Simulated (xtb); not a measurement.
Species: diberyllocene Be2Cp2 (charge 0, multiplicity 1).

All values below come from GFN2-xTB in xtb.

```
xtb start.xyz --ohess tight --gfn 2 --chrg 0 --uhf 0 --iterations 400

# start.xyz
22

Be     0.006500    -0.006900     0.992700
Be    -0.005000    -0.004800    -0.992600
C      1.198300    -0.001100     2.520100
H      2.266400    -0.001700     2.634300
C      0.375400     1.132700     2.517300
H      0.706000     2.149100     2.626300
C     -0.957000     0.700700     2.521700
H     -1.820500     1.330300     2.632200
C     -0.958100    -0.699800     2.527000
H     -1.822600    -1.326800     2.643100
C      0.373600    -1.133700     2.525900
H      0.703800    -2.149200     2.643300
C      1.184800    -0.000300    -2.524300
H      2.253000    -0.002000    -2.638800
C      0.363000     1.134000    -2.519300
H      0.693900     2.150100    -2.629400
C     -0.969600     0.702300    -2.517900
H     -1.833900     1.330500    -2.629000
C     -0.971200    -0.698600    -2.523300
H     -1.837300    -1.323900    -2.637500
C      0.360300    -1.132800    -2.527000
H      0.690200    -2.148300    -2.644800
```

Output:

```
[...]
     2   4 Be       4.893     0.430    14.365     8.750
     3   6 C        3.826    -0.098    22.347     6.727
     4   1 H        0.926     0.012     2.857     2.643
     5   6 C        3.826    -0.098    22.348     6.727
     6   1 H        0.926     0.012     2.858     2.643
     7   6 C        3.826    -0.098    22.348     6.727
     8   1 H        0.926     0.012     2.858     2.644
     9   6 C        3.826    -0.098    22.348     6.727
    10   1 H        0.926     0.012     2.857     2.643
    11   6 C        3.826    -0.098    22.348     6.727
    12   1 H        0.926     0.012     2.857     2.643
    13   6 C        3.826    -0.098    22.348     6.727
    14   1 H        0.926     0.012     2.858     2.644
    15   6 C        3.826    -0.098    22.348     6.727
    16   1 H        0.926     0.012     2.858     2.644
    17   6 C        3.826    -0.098    22.348     6.727
    18   1 H        0.926     0.012     2.857     2.643
    19   6 C        3.826    -0.098    22.348     6.727
    20   1 H        0.926     0.012     2.857     2.643
    21   6 C        3.826    -0.098    22.348     6.727
    22   1 H        0.926     0.012     2.857     2.643

 Mol. C6AA /au·bohr⁶  :       4987.543080
 Mol. C8AA /au·bohr⁸  :     126962.043154
 Mol. α(0) /au        :        111.200757

Wiberg/Mayer (AO) data.
largest (>0.10) Wiberg bond orders for each atom

 ---------------------------------------------------------------------------
     #   Z sym  total        # sym  WBO       # sym  WBO       # sym  WBO
 ---------------------------------------------------------------------------
     1   4 Be   1.972 --     2 Be   1.000    11 C    0.194     3 C    0.194
                             9 C    0.194     5 C    0.194     7 C    0.194
     2   4 Be   1.972 --     1 Be   1.000    19 C    0.194    17 C    0.194
                            21 C    0.194    15 C    0.194    13 C    0.194
     3   6 C    3.986 --     5 C    1.356    11 C    1.356     4 H    0.978
                             1 Be   0.194
     4   1 H    1.000 --     3 C    0.978
     5   6 C    3.986 --     7 C    1.356     3 C    1.356     6 H    0.978
                             1 Be   0.194
     6   1 H    1.000 --     5 C    0.978
     7   6 C    3.986 --     5 C    1.356     9 C    1.356     8 H    0.978
                             1 Be   0.194
     8   1 H    1.000 --     7 C    0.978
     9   6 C    3.986 --     7 C    1.356    11 C    1.356    10 H    0.978
                             1 Be   0.194
    10   1 H    1.000 --     9 C    0.978
    11   6 C    3.986 --     9 C    1.356     3 C    1.356    12 H    0.978
                             1 Be   0.194
    12   1 H    1.000 --    11 C    0.978
    13   6 C    3.986 --    15 C    1.356    21 C    1.356    14 H    0.978
                             2 Be   0.194
    14   1 H    1.000 --    13 C    0.978
    15   6 C    3.986 --    13 C    1.356    17 C    1.356    16 H    0.978
                             2 Be   0.194
    16   1 H    1.000 --    15 C    0.978
    17   6 C    3.986 --    15 C    1.356    19 C    1.356    18 H    0.978
                             2 Be   0.194
    18   1 H    1.000 --    17 C    0.978
    19   6 C    3.986 --    21 C    1.356    17 C    1.356    20 H    0.978
                             2 Be   0.194
    20   1 H    1.000 --    19 C    0.978
    21   6 C    3.986 --    13 C    1.356    19 C    1.356    22 H    0.978
                             2 Be   0.194
    22   1 H    1.000 --    21 C    0.978
 ---------------------------------------------------------------------------

Topologies differ in total number of bonds
Writing topology from bond orders to xtbtopo.mol

molecular dipole:
                 x           y           z       tot (Debye)
 q only:        0.001      -0.009       0.000
   full:       -0.000       0.004      -0.000       0.010
molecular quadrupole (traceless):
                xx          xy          yy          xz          yz          zz
 q only:        7.435      -0.000       7.435      -0.048       0.002     -14.870
  q+dip:        3.874      -0.000       3.874      -0.007      -0.004      -7.748
   full:        0.992      -0.000       0.992       0.002      -0.002      -1.985

           -------------------------------------------------
          |                Geometry Summary                 |
           -------------------------------------------------

      molecular mass/u    :      148.2111326
   center of mass at/Å    :        0.0000180      -0.0003149      -0.0000017
  moments of inertia/u·Å² :        0.2220100E+03   0.9627916E+03   0.9627922E+03
rotational constants/cm⁻¹ :        0.7593185E-01   0.1750912E-01   0.1750911E-01

 * 21 selected distances

     #   Z          #   Z                                           value/Å
     1   4 Be       2   4 Be                                      1.9859378 (max)
     3   6 C        4   1 H                                       1.0744386
     3   6 C        5   6 C                                       1.4007399
     5   6 C        6   1 H                                       1.0744023
     5   6 C        7   6 C                                       1.4007279
     7   6 C        8   1 H                                       1.0743974 (min)
     7   6 C        9   6 C                                       1.4007383
     9   6 C       10   1 H                                       1.0744107
     3   6 C       11   6 C                                       1.4007799
     9   6 C       11   6 C                                       1.4007864
    11   6 C       12   1 H                                       1.0744116
    13   6 C       14   1 H                                       1.0743977
    13   6 C       15   6 C                                       1.4006946
    15   6 C       16   1 H                                       1.0744190
    15   6 C       17   6 C                                       1.4007464
    17   6 C       18   1 H                                       1.0744226
    17   6 C       19   6 C                                       1.4008058
    19   6 C       20   1 H                                       1.0744064
    13   6 C       21   6 C                                       1.4007471
    19   6 C       21   6 C                                       1.4007731
    21   6 C       22   1 H                                       1.0744103

 * 3 distinct bonds (by element types)

   Z      Z             #   av. dist./Å        max./Å        min./Å
   4 Be   4 Be          1     1.9859378     1.9859378     1.9859378
   1 H    6 C          10     1.0744117     1.0744386     1.0743974
   6 C    6 C          10     1.4007539     1.4008058     1.4006946

           -------------------------------------------------
          |               Frequency Printout                |
           -------------------------------------------------
 projected vibrational frequencies (cm⁻¹)
eigval :       -0.00    -0.00     0.00     0.00     0.00     0.00
eigval :       -2.94    44.22    44.29   139.86   139.92   172.20
eigval :      432.24   432.30   441.46   441.49   551.02   551.05
eigval :      552.22   552.25   701.57   806.27   806.28   810.26
eigval :      810.28   810.36   812.25   812.25   812.29   812.30
eigval :      815.83   836.17   836.18   837.29   837.31   878.85
eigval :     1056.23  1056.25  1056.71  1056.72  1087.77  1087.79
eigval :     1088.54  1088.57  1220.09  1224.00  1225.98  1226.02
eigval :     1419.21  1419.34  1420.55  1420.68  1445.97  1446.01
eigval :     1447.29  1447.38  3122.55  3122.57  3122.92  3122.93
eigval :     3137.73  3137.77  3137.84  3137.86  3148.13  3148.51
 reduced masses (amu)
   1: 10.68   2: 10.88   3: 10.65   4: 10.89   5:  9.91   6: 10.87   7:  9.46   8:  9.36
   9:  9.36  10:  9.20  11:  9.20  12: 11.03  13:  9.80  14:  9.80  15:  9.77  16:  9.77
  17: 11.07  18: 11.07  19: 11.05  20: 11.05  21:  8.58  22:  3.18  23:  3.18  24:  3.17
  25:  3.34  26:  2.39  27:  9.59  28:  9.59  29:  9.55  30:  9.55  31:  2.55  32:  3.16
  33:  3.15  34:  3.21  35:  3.21  36:  8.79  37:  3.33  38:  3.33  39:  3.32  40:  3.32
  41:  1.92  42:  1.92  43:  1.92  44:  1.92  45: 11.05  46: 11.04  47:  3.56  48:  3.56
  49: 11.54  50: 11.54  51: 11.54  52: 11.54  53:  9.63  54:  9.63  55:  9.64  56:  9.64
  57:  1.79  58:  1.79  59:  1.79  60:  1.79  61:  1.91  62:  1.91  63:  1.91  64:  1.91
  65:  1.97  66:  1.98
 IR intensities (km·mol⁻¹)
   1:  0.00   2:  0.00   3:  0.01   4:  0.01   5:  0.00   6:  0.01   7:  0.00   8:  2.51
   9:  2.55  10:  0.00  11:  0.00  12:  0.00  13:  0.00  14:  0.00  15:  7.61  16:  7.73
  17:  0.00  18:  0.00  19:  0.00  20:  0.00  21:190.01  22:  3.64  23:  3.61  24:  0.00
  25:  0.00  26:  0.00  27:  0.00  28:  0.00  29:  0.02  30:  0.00  31:208.22  32:  0.00
  33:  0.00  34:  0.00  35:  0.00  36:  0.00  37: 10.21  38: 10.06  39:  0.01  40:  0.01
  41:  0.01  42:  0.00  43:  0.01  44:  0.00  45:  0.06  46:  0.00  47:  0.01  48:  0.01
  49:  0.00  50:  0.00  51:  0.00  52:  0.00  53: 22.01  54: 21.97  55:  0.01  56:  0.00
  57:  0.02  58:  0.00  59:  0.00  60:  0.00  61:104.32  62:100.82  63: 64.28  64: 48.22
  65: 32.28  66:  0.01
 Raman intensities (Ä⁴*amu⁻¹)
   1:  0.00   2:  0.00   3:  0.00   4:  0.00   5:  0.00   6:  0.00   7:  0.00   8:  0.00
   9:  0.00  10:  0.00  11:  0.00  12:  0.00  13:  0.00  14:  0.00  15:  0.00  16:  0.00
  17:  0.00  18:  0.00  19:  0.00  20:  0.00  21:  0.00  22:  0.00  23:  0.00  24:  0.00
  25:  0.00  26:  0.00  27:  0.00  28:  0.00  29:  0.00  30:  0.00  31:  0.00  32:  0.00
  33:  0.00  34:  0.00  35:  0.00  36:  0.00  37:  0.00  38:  0.00  39:  0.00  40:  0.00
Molecule has the following symmetry elements: (C5) 5*(C2) (S5) 6*(sigma)
It seems to be the D5h point group
  41:  0.00  42:  0.00  43:  0.00  44:  0.00  45:  0.00  46:  0.00  47:  0.00  48:  0.00
  49:  0.00  50:  0.00  51:  0.00  52:  0.00  53:  0.00  54:  0.00  55:  0.00  56:  0.00
  57:  0.00  58:  0.00  59:  0.00  60:  0.00  61:  0.00  62:  0.00  63:  0.00  64:  0.00
  65:  0.00  66:  0.00
 output can be read by thermo (or use thermo option).
 writing <g98.out> molden fake output.
 recommended (thermochemical) frequency scaling factor: 1.0
           -------------------------------------------------
          |             Thermodynamic Functions             |
           -------------------------------------------------

d5h symmetry found (for desy threshold:  0.10E+00) used in thermo
 inverting freq            1   2.9410685659600544

          ...................................................
          :                      SETUP                      :
          :.................................................:
          :  # frequencies                          60      :
          :  # imaginary freq.                       0      :
          :  linear?                             false      :
          :  only rotor calc.                    false      :
          :  symmetry                              d5h      :
          :  rotational number                      10      :
          :  scaling factor                  1.0000000      :
          :  rotor cutoff                   50.0000000 cm⁻¹ :
          :  imag. cutoff                  -20.0000000 cm⁻¹ :
          :.................................................:

    mode    ω/cm⁻¹     T·S(HO)/kcal·mol⁻¹    T·S(FR)/kcal·mol⁻¹   T·S(vib)
   ------------------------------------------------------------------------
       1      2.94    -3.11353 (  0.00%)    -1.89352 (100.00%)    -1.89353
       2     44.22    -1.50875 ( 37.96%)    -1.09277 ( 62.04%)    -1.25068
       3     44.29    -1.50789 ( 38.10%)    -1.09234 ( 61.90%)    -1.25066
       4    139.86    -0.83655 ( 98.39%)    -0.75178 (  1.61%)    -0.83519
       5    139.92    -0.83629 ( 98.40%)    -0.75165 (  1.60%)    -0.83493
       6    172.20    -0.71894 ( 99.29%)    -0.69017 (  0.71%)    -0.71874
   ------------------------------------------------------------------------

   temp. (K)  partition function   enthalpy   heat capacity  entropy
                                   cal/mol     cal/K/mol   cal/K/mol   J/K/mol
 298.15  VIB  0.466E+05             4987.452     33.512     32.259
         ROT  0.110E+06              888.752      2.981     26.042
         INT  0.510E+10             5876.204     36.493     58.301
         TR   0.175E+28             1481.254      4.968     40.872
         TOT                        7357.4581    41.4612    99.1732   414.9408

       T/K    H(0)-H(T)+PV         H(T)/Eh          T*S/Eh         G(T)/Eh
   ------------------------------------------------------------------------
    298.15    0.117249E-01    0.179883E+00    0.471204E-01    0.132763E+00
   ------------------------------------------------------------------------

         :::::::::::::::::::::::::::::::::::::::::::::::::::::
         ::                  THERMODYNAMIC                  ::
         :::::::::::::::::::::::::::::::::::::::::::::::::::::
         :: total free energy         -27.720730185812 Eh   ::
         ::.................................................::
         :: total energy              -27.853493211448 Eh   ::
         :: zero point energy           0.168158571215 Eh   ::
         :: G(RRHO) w/o ZPVE           -0.035395545580 Eh   ::
         :: G(RRHO) contrib.            0.132763025635 Eh   ::
         :::::::::::::::::::::::::::::::::::::::::::::::::::::

optimized geometry written to: xtbopt.xyz

           -------------------------------------------------
          | TOTAL ENERGY              -27.853493211448 Eh   |
          | TOTAL ENTHALPY            -27.673609784425 Eh   |
          | TOTAL FREE ENERGY         -27.720730185812 Eh   |
          | GRADIENT NORM               0.000127783318 Eh/α |
          | HOMO-LUMO GAP               5.937665713336 eV   |
           -------------------------------------------------

------------------------------------------------------------------------
```

Cost: roughly 2.1 core-seconds.
